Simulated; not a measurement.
All-electron atom: Zr12+ in [Ar] 3d10. Method: Dirac Kohn-Sham, LDA (Slater exchange, Perdew-Wang correlation), spin-unpolarised, spherical densities, finite nucleus; Fermi nuclear charge, rms radius 4.2694 fm; computed with a radial shooting solver on a logarithmic mesh with Libxc functionals.

Normalised radial functions P(r) = r R(r) (large component), r in bohr:

r,3s1/2,4p1/2
0.001257,0.0936,0.0015
0.001429,0.1050,0.0018
0.001611,0.1169,0.0022
0.001831,0.1309,0.0026
0.002081,0.1464,0.0031
0.002346,0.1624,0.0037
0.002666,0.1810,0.0045
0.00303,0.2015,0.0055
0.003417,0.2223,0.0067
0.003883,0.2463,0.0081
0.004413,0.2720,0.0100
0.005016,0.2995,0.0123
0.005656,0.3267,0.0149
0.006428,0.3568,0.0183
0.007306,0.3878,0.0226
0.008237,0.4170,0.0274
0.009362,0.4475,0.0338
0.01064,0.4765,0.0415
0.012,0.5009,0.0503
0.01363,0.5226,0.0616
0.0155,0.5376,0.0752
0.01747,0.5438,0.0904
0.01986,0.5392,0.1094
0.02257,0.5205,0.1318
0.02545,0.4873,0.1558
0.02892,0.4324,0.1850
0.03287,0.3551,0.2175
0.03706,0.2607,0.2506
0.04212,0.1362,0.2878
0.04788,-0.0113,0.3254
0.05398,-0.1669,0.3591
0.06135,-0.3446,0.3905
0.06973,-0.5236,0.4134
0.07925,-0.6895,0.4231
0.08936,-0.8172,0.4157
0.1016,-0.9048,0.3852
0.1154,-0.9228,0.3271
0.1301,-0.8611,0.2448
0.1479,-0.7013,0.1275
0.1681,-0.4438,-0.0164
0.1895,-0.1246,-0.1678
0.2154,0.2737,-0.3333
0.2448,0.6933,-0.4843
0.2761,1.0633,-0.5930
0.3138,1.3872,-0.6524
0.3566,1.5985,-0.6348
0.4021,1.6733,-0.5383
0.457,1.6201,-0.3497
0.5194,1.4497,-0.0858
0.5856,1.2168,0.2061
0.6656,0.9336,0.5285
0.7564,0.6574,0.8174
0.8529,0.4348,1.0182
0.9694,0.2533,1.1256
1.102,0.1316,1.1101
1.252,0.0602,0.9845
1.412,0.0254,0.7987
1.605,0.0086,0.5737
1.824,0.0024,0.3658
2.056,0.0006,0.2131
2.337,0.0001,0.1041
2.656,0.0000,0.0433
2.995,0.0000,0.0162
3.404,0.0000,0.0046

3s1/2: eigenvalue -633.51 eV, 2 radial nodes at r = 0.0474, 0.198 bohr, <r> = 0.455 bohr, 90 % of the charge inside 0.673 bohr. 4p1/2 (empty): eigenvalue -221.76 eV, 2 radial nodes at r = 0.166, 0.539 bohr, <r> = 1.07 bohr, 90 % of the charge inside 1.54 bohr.

The calculation behind this needed 0.13 s on one thread (processor not recorded).
